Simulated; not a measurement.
Start from `C[SiH](I)C=N` and change one atom or group to get `C[SiH](F)I`.

PBE0-D4/def2-TZVP geometries, multiplicity 1. Each molecule was computed in one conformer, which needn't be the lowest.

Elements past krypton have def2 core potentials.  Spin–orbit coupling is left out; it splits and shifts lone-pair levels of the heavy atoms by tenths of an eV.

```tsv
property	`C[SiH](I)C=N`
HOMO energy (B3LYP/def2-TZVPP) / eV	-7.15
HOMO–LUMO gap (PBE/def2-TZVPP) / eV	3.71
LUMO energy (B3LYP/def2-TZVPP) / eV	-1.53
size of the dipole moment (B3LYP/def2-TZVPP) / D	1.42
HOMO energy (PBE0/def2-TZVPP) / eV	-7.37
zero-point energy (PBE0-D4/def2-TZVP) / kJ/mol	204.2
```

(1) Give the same properties after the change, and the shifts. (Best estimate.)

## Answers

(1) The calculation gave: 
| property | `C[SiH](F)I` | shift |
| --- | --- | --- |
| HOMO energy (B3LYP/def2-TZVPP) / eV | -7.50 | -0.35 |
| HOMO–LUMO gap (PBE/def2-TZVPP) / eV | 5.58 | 1.87 |
| LUMO energy (B3LYP/def2-TZVPP) / eV | -0.40 | 1.13 |
| size of the dipole moment (B3LYP/def2-TZVPP) / D | 2.03 | 0.61 |
| HOMO energy (PBE0/def2-TZVPP) / eV | -7.75 | -0.38 |
| zero-point energy (PBE0-D4/def2-TZVP) / kJ/mol | 129.8 | -74.4 |

With PBE0 the HOMO falls by 0.38 eV and the LUMO rises by 1.16 eV, so the gap widens by about 1.54 eV. PBE moves the HOMO by -0.54 eV and ωB97M-V by -0.33 eV. The zero-point energy changes by -74.4 kJ/mol with -9 modes. Dipoles are sizes alone; their direction can turn.

Positive LUMOs are unbound, so they and the gaps depend on the basis.

B3LYP here is the variant with VWN-RPA as its local correlation; programs differ in this.

Wall times of runs on species here (8 to 11 atoms): PBE0-D4/def2-TZVPP single point (2 runs), 2.4 to 3.2 s each; B97M-V/def2-TZVPP single point (2 runs), 7.5 s each; wB97M-V/def2-TZVPP single point (2 runs), 9 to 11 s each; PBE0-D4/def2-TZVP relaxation (2 runs), 19 to 31 s each; PBE0-D4/def2-TZVP vibrational analysis (2 runs), 89 s to 2.9 min each. They ran on 4 threads of Arm Neoverse V1 or Intel Xeon at 2.8 GHz. The hosts were shared, so the times are rough. The program was a development build.
